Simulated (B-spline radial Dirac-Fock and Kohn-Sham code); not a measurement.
# Kohn-Sham estimates against Dirac-Fock for the levels of Ra⁵⁺

System: the Ra⁵⁺ ion in the configuration [Xe] 4f14 5d10 6s2 6p3.

The density-functional columns are spherical, spin-unpolarised Dirac-Kohn-Sham results without Breit or QED terms: −ε is minus the orbital energy of the initial state and ΔSCF the difference of two total energies. The reference in the last column comes from Dirac-Fock energy differences between relaxed states, corrected for Breit and QED terms. All numbers are from a radial B-spline solver, in eV; a selection of levels is shown. For the 1s level of heavy atoms much of the gap between ΔSCF and the reference is the Breit and QED part, -629.9 eV here; for other levels the error of the functional can be larger.

```csv
level,PBE −ε,PBE ΔSCF,LDA −ε,LDA ΔSCF,Dirac-Fock
1s,103952.5,104674.4,103874.7,104593.9,103971.6
2s,19128.5,19267.2,19116.2,19255.3,19300.7
2p1/2,18433.7,18614.4,18427.7,18608.5,18546.0
2p3/2,15358.7,15503.0,15355.9,15500.4,15506.6
3s,4782.9,4826.8,4779.7,4823.7,4891.3
3p1/2,4464.4,4511.8,4463.0,4510.6,4551.8
3p3/2,3764.4,3806.0,3764.0,3805.6,3853.4
3d3/2,3246.6,3296.3,3246.8,3296.6,3312.2
3d5/2,3101.4,3149.1,3101.7,3149.5,3169.6
4s,1212.0,1233.4,1210.4,1231.8,1276.9
4p1/2,1069.9,1091.3,1069.2,1090.6,1125.6
4p3/2,891.7,911.6,890.9,910.8,946.4
4d3/2,661.7,681.6,661.6,681.5,702.9
4d5/2,628.6,648.0,628.5,647.9,669.6
4f5/2,327.5,347.3,327.9,347.7,348.5
4f7/2,319.2,338.8,319.7,339.3,340.6
5s,292.2,304.3,292.4,304.6,318.0
5p3/2,200.0,211.0,200.1,211.0,220.5
5d3/2,122.7,132.7,122.9,132.9,132.4
5d5/2,117.1,126.8,117.2,127.0,126.7
6s,81.97,88.73,82.42,89.21,87.85
6p,61.73,67.58,62.12,68.01,66.54
```

Q: Order the estimates of the K (1s) level by their distance from the Dirac-Fock value, nearest first.
A. LDA ΔSCF
B. PBE ΔSCF
C. LDA −ε
D. PBE −ε

A: D (19.1 eV), C (96.9 eV), A (622.3 eV), B (702.8 eV).

An eigenvalue near the reference for a deep level is a cancellation of errors: it lacks relaxation, carries self-interaction and omits Breit and QED terms.

Values without a named source are computed, but for edge energies of neutral atoms, which are taken from tables.

Timing: one of the runs behind this took 19 s of wall time on one thread of AMD EPYC 7R43 (Zen 3). The host was shared with other jobs.
